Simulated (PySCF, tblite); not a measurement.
Isomers of C4H10OS2Si2, one GFN2-xTB conformer each. Single-point energies are computed at PBE0/pcSseg-1 (PySCF, gas phase, no added dispersion term), electronic only.

```csv
SMILES,GFN2-xTB relative energy (kJ/mol)
C=C([SiH2]OC(C)=S)S[SiH3],77.0
[SiH3]S/C=C\[Si@@H]1OCCS1,0.0
```

Conformers: `[CH2:1]=[C:2]([SiH2:3][O:4][C:5]([CH3:6])=[S:7])[S:8][SiH3:9]` with C1–C2–Si3–O4 -11°, C2–Si3–O4–C5 75°, Si3–O4–C5–C6 180°, C1–C2–S8–Si9 -19°; `[SiH3:1][S:2]/[CH:3]=[CH:4]\[Si@@H:5]1[O:6][CH2:7][CH2:8][S:9]1` with Si1–S2–C3–C4 -171°, C3–C4–Si5–O6 -158°, C4–Si5–O6–C7 -139°, Si5–O6–C7–C8 43°, O6–C7–C8–S9 -45°, C7–C8–S9–Si5 27°.

Q: What does PBE0/pcSseg-1 give for the same structures?

A: 
```csv
SMILES,PBE0/pcSseg-1 E (Eh),PBE0/pcSseg-1 (kJ/mol),GFN2-xTB (kJ/mol),point group
[SiH3]S/C=C\[Si@@H]1OCCS1,-1608.21228,0.0,0.0,C1
C=C([SiH2]OC(C)=S)S[SiH3],-1608.17601,95.2,77.0,C1
```

Both levels put the same isomer lowest. As drawn, the higher has a C=S bond, which the lower lacks.

Q: Which frontier levels, dipoles and rotational constants go with these structures?

A: 
```json
{"SMILES": "[SiH3]S/C=C\\[Si@@H]1OCCS1", "HOMO (eV, PBE0/pcSseg-1)": "-6.55", "LUMO (eV)": "-0.88", "dipole (D)": "1.93", "A, B, C (MHz)": "2533, 355.2, 332.8"}
{"SMILES": "C=C([SiH2]OC(C)=S)S[SiH3]", "HOMO (eV, PBE0/pcSseg-1)": "-6.58", "LUMO (eV)": "-1.56", "dipole (D)": "1.77", "A, B, C (MHz)": "1958, 378.2, 350.9"}
```

Q: What happens when harmonic zero-point energies from GFN2-xTB frequencies are added?

A: 
```csv
SMILES,ZPE (kJ/mol),electronic (kJ/mol),with ZPE (kJ/mol)
[SiH3]S/C=C\[Si@@H]1OCCS1,335.6,0.0,0.0
C=C([SiH2]OC(C)=S)S[SiH3],321.1,95.2,80.7
```

The zero-point energies span 14.5 kJ/mol. The order is unchanged.

Wall times with 19 atoms in the input: PBE0/pcSseg-1 NMR shielding in PySCF (2 runs), 1.8 to 1.9 min each. They ran on one thread of Arm Neoverse N1. Each time covers all that its run computed. The hosts were shared with other jobs, which can slow a run.
